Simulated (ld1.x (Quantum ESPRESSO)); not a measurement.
# How hard is this No TM semilocal potential?

* Element: nobelium (No)
* Generator: ld1.x (Quantum ESPRESSO) 7.5
* Type: norm-conserving Troullier–Martins (semilocal form)
* Functional: LDA (PZ)
* Relativity: scalar-relativistic
* Frozen core: [Xe] 4f14 5d10
* Valence charge: 24
* Reference configuration: 5f14 6s2 6p6 6d0 7s2 7p0
* Partial waves: 6s (bound): rc 1.80 bohr; 6p (bound): rc 2.00 bohr; 6d (bound, empty): rc 2.90 bohr; 5f (bound): rc 1.55 bohr
* Local potential: the f channel
* Core correction: none

Occupied shells without a wave of their own: 7s. They enter only through the test configuration that unscreens the potential.

The pseudo-atom Hamiltonian at the reference potential is diagonalised in spherical Bessel functions j_l(qr) that vanish at 20 bohr, with q² up to the cutoff. All-electron valence levels (Ry): 6s -4.7271, 7s -0.3198, 6p -1.9003, 7p -0.0618, 6d -0.0304, 5f -0.4368.

Problem. How do the lowest levels (Ry) of each channel move with the cutoff, and are there ghosts?

Solution.

```
cutoff (Ry)     s #1     s #2     p #1     p #2     d #1     f #1  Σ f·Δε (mRy)
          8  -4.5419  -0.3705  -1.8116  -0.0563  -0.0181   0.0806        8190.9
         18  -4.6772  -0.3838  -1.8848  -0.0626  -0.0303   0.0806        7454.5
         30  -4.7175  -0.3916  -1.8993  -0.0631  -0.0303   0.0806        7271.6
         50  -4.7257  -0.3929  -1.9001  -0.0632  -0.0303   0.0805        7247.5
         80  -4.7269  -0.3934  -1.9003  -0.0632  -0.0303  -0.2393        2764.9
        120  -4.7271  -0.3934  -1.9003  -0.0632  -0.0303  -0.4320          67.1
        180  -4.7271  -0.3934  -1.9003  -0.0632  -0.0303  -0.4366           2.7
        300  -4.7271  -0.3934  -1.9003  -0.0632  -0.0303  -0.4368           0.0
        400  -4.7271  -0.3934  -1.9003  -0.0632  -0.0303  -0.4368           0.0
```

Result: no extra level below or beside the all-electron valence levels (s, p, d, f tested); the semilocal form is local in each channel, so this says nothing of the separable form that plane-wave codes build from it; 10 mRy is reached at 140 Ry and 1 mRy at 230 Ry.

The potential misses its own reference levels by up to 1.0 eV, so it is not fit for use. 2 of 9 tests not solved or not reliable.

Time and hardware: the run behind this took 6.7 s of wall time on one thread (processor not recorded).
